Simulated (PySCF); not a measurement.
**Excitation energies in several basis sets**

Species: CH₆Cl₂GeSi.
SMILES: `ClC(Cl)[SiH2][GeH3]`

TDDFT with PBE0 (PySCF), vertical singlets, core orbitals frozen in the response, spherical d and f functions. Geometry: PBE0-D3(BJ)/def2-SVP, one conformer, isolated molecule. Relativistic effects, spin–orbit coupling among them, are left out although an element past zinc is present.

| basis | functions | diffuse | S1 (eV) | S2 (eV) | S3 (eV) | S4 (eV) | S5 (eV) | LUMO (eV) | α (au) |
| --- | --- | --- | --- | --- | --- | --- | --- | --- | --- |
| 6-31G* | 112 | no | 6.21 | 6.84 | 6.86 | 7.15 | 7.30 | -0.50 | 80.7 |
| def2-SVP | 130 | no | 6.48 | 7.10 | 7.10 | 7.29 | 7.29 | -0.19 | 83.7 |
| def2-SVPD | 184 | yes | 6.16 | 6.72 | 6.80 | 6.97 | 7.09 | -0.72 | 101.7 |
| aug-cc-pVDZ | 194 | yes | 6.07 | 6.64 | 6.74 | 6.90 | 6.95 | -0.78 | 102.5 |
| def2-TZVP | 226 | no | 6.11 | 6.70 | 6.78 | 7.01 | 7.11 | -0.63 | 95.5 |
| def2-TZVPD | 280 | yes | 5.97 | 6.57 | 6.64 | 6.84 | 6.90 | -0.83 | 103.1 |

Task: How much do these states and the polarisability depend on the basis?

Result: States are compared by their number. Against the largest diffuse basis here (def2-TZVPD, itself not a converged limit), sets without diffuse functions differ by up to 0.51 eV in S1 and 0.40 eV in S5; the smaller diffuse sets differ by up to 0.19 and 0.18 eV. State by state, the largest deviation of a set without diffuse functions is S1 0.51, S2 0.53, S3 0.47, S4 0.45, S5 0.40 eV. The same number needn't mean the same state in each row. Against def2-TZVPD the polarisability deviates by -22% in 6-31G*, -19% in def2-SVP, -1% in def2-SVPD, -1% in aug-cc-pVDZ, -7% in def2-TZVP.

Wall-clock times with 11 atoms in the input: TDDFT PBE0/6-31G*, 14 s; TDDFT PBE0/def2-SVP, 18 s; TDDFT PBE0/def2-TZVP, 45 s; TDDFT PBE0/aug-cc-pVDZ, 61 s; TDDFT PBE0/def2-TZVPD, 1.8 min; TDDFT PBE0/def2-SVPD, 2.5 min. They ran on one thread of Arm Neoverse N1 or Arm Neoverse V2. This isn't a like-for-like benchmark. The hosts were shared with other jobs, which can slow a run.
